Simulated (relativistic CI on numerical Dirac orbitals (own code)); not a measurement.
Computed by Dirac-Coulomb-Breit CI, KLI orbitals optimised for each configuration, a model potential for QED, unscaled Slater integrals (own radial code, finite nucleus).

The strongest absorption lines from the ground level of an ion, among the configurations computed and to levels below about 8220 eV (vacuum wavelength in nm, gf): 0.16465 (0.28), 0.21507 (1.3), 0.22013 (0.13), 0.22837 (4.5), 0.24190 (4.1), 0.27426 (0.42), 0.28157 (0.35), 0.30408 (0.24).

Q: Which ion is it?
A. Db75+
B. Rg83+
C. Db79+
D. Db77+

A: D. Db77+ has 28 electrons and the ground level 3p6 3d10 1S_0; the strongest line goes to 3p6 3d9 4f 1P°_1. The pattern of lines fixes the number of electrons, and along that sequence the line energies rise steadily with the charge (about as its square where n changes within one kind of shell, about linearly where n is kept but much faster in heavy ions where fine structure, which grows about as Z⁴, sets the gap, and irregularly where shells cross), which fixes Z. Configurations outside the model, such as inner-shell arrays, can give stronger lines. At this charge energies of transitions that change n are usually good to better than 1 %, and those within a shell (Δn = 0) to a few per cent.

LS names give the leading component of a level, which can be under half, so a name can repeat, a term be missing and a line seem to break the LS rules.

Time and hardware: the calculation behind this took 1.6 s of wall time on one thread (processor not recorded).
